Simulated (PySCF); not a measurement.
The PySCF input:
```python
from pyscf import gto, scf, cc

mol = gto.Mole()
mol.atom = '''
    B    -1.11910595    0.43366543    0.05067460
    Cl    0.44881581   -0.11025720   -0.01488399
    H    -2.03433907   -0.29395469   -0.00034516
'''
mol.basis = '3-21g'
mol.spin = 1
mol.verbose = 5
mol.build()

mf = scf.UHF(mol)
mf.kernel()

mycc = cc.CCSD(mf, frozen=6)
mycc.kernel()
et = mycc.ccsd_t()
print('E(CCSD(T)) = %.10f' % (mycc.e_tot + et))
mf.analyze()
```

Q: What does this run give for the number of basis functions, SCF-reference dipole moment, coupled-cluster correlation energy (without the perturbative part), nuclear repulsion energy?

A: 
The number of basis functions is 24, the SCF-reference dipole moment comes out as 1.07 D and the coupled-cluster correlation energy (without the perturbative part) is -0.0987 Eh. The nuclear repulsion energy is 32.9557 Eh.

These values belong to the state on which the SCF converged, which isn't shown to be the lowest.
